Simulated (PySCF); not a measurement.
CsI, charge +1, doublet, geometry from GFN2-xTB (such geometries of metal compounds can be far from the true shape) (a state made from the parent by changing its charge; the spin is typed, not shown lowest) (core potentials on Cs, I).

PySCF was given this input:
```python
from pyscf import gto, scf, dft

mol = gto.Mole()
mol.atom = '''
    Cs   -0.00000000   -0.00000000   -1.82880087
    I     0.00000000    0.00000000    1.89781222
'''
mol.basis = 'def2-svpd'
mol.ecp = {'Cs': 'def2-svpd', 'I': 'def2-svpd'}
mol.charge = 1
mol.spin = 1
mol.verbose = 4
mol.build()

mf = dft.UKS(mol)
mf.xc = 'wb97m_v'
mf.grids.atom_grid = (99, 590)
mf.grids.prune = None
mf.kernel()
```

Estimate the nuclear repulsion energy that WB97M-V/def2-SVPD (PySCF) returns for this input.

31.9499 Eh

What <S^2> does WB97M-V/def2-SVPD give?

0.752

What is the computed Mulliken (on the basis functions themselves) charges in atom order (WB97M-V/def2-SVPD)?

Cs1 0.99, I2 0.01

What total energy does WB97M-V/def2-SVPD give?

-317.5928 Eh

Predict the HOMO energy from WB97M-V/def2-SVPD.

-13.83 eV

Give the number of basis functions at the level WB97M-V/def2-SVPD.

62

These values belong to the state on which the SCF converged, which isn't shown to be the lowest.
